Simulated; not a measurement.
Compare A (`C[SiH2]C(F)S`) with its isomer B (`FCSC[SiH3]`).

Isolated molecules relaxed with PBE0-D4/def2-TZVP; ΔE leaves out vibrations. CCSD(T)/CBS is the MP2 limit (def2-TZVPP, def2-QZVPP) plus CCSD(T) − MP2 in def2-TZVPP, frozen cores. Functionals use def2-TZVPP. B3LYP here is the variant with VWN-RPA as its local correlation; programs differ in this. Each species was taken in one conformer, which may not be the lowest.

Task: Which is lower in electronic energy at CCSD(T)/CBS, and by how much? (Estimate.)

Result: Computed: A, by 36.6 kJ/mol.

Task: Give E(B) − E(A) in kJ/mol with r2SCAN-D4, CCSD/def2-TZVPP, ωB97M-V, MP2/def2-TZVPP, HF/def2-TZVPP, PBE0-D4, B3LYP-D4. (An estimate is asked.)

Result: The calculation gave: r2SCAN-D4 39.8, CCSD/def2-TZVPP 36.9, ωB97M-V 38.9, MP2/def2-TZVPP 35.8, HF/def2-TZVPP 31.3, PBE0-D4 36.3, B3LYP-D4 37.2. None reverses the order clearly.

Largest T1 diagnostic: 0.012.

In def2-TZVPP, CCSD(T) changes the Hartree–Fock value by +5.5 kJ/mol (the triples alone add −0.1 kJ/mol) and MP2 changes it by +4.5 kJ/mol.

Wall times of runs on species here (12 atoms): PBE0-D4/def2-TZVPP single point (2 runs), 2.1 to 4 s each; PBE0-D4/def2-TZVP vibrational analysis, 3.7 min. They ran on 4 threads of Arm Neoverse V1 or Intel Xeon Platinum 8559C (where recorded). Some hosts were shared, and the program was a development build.
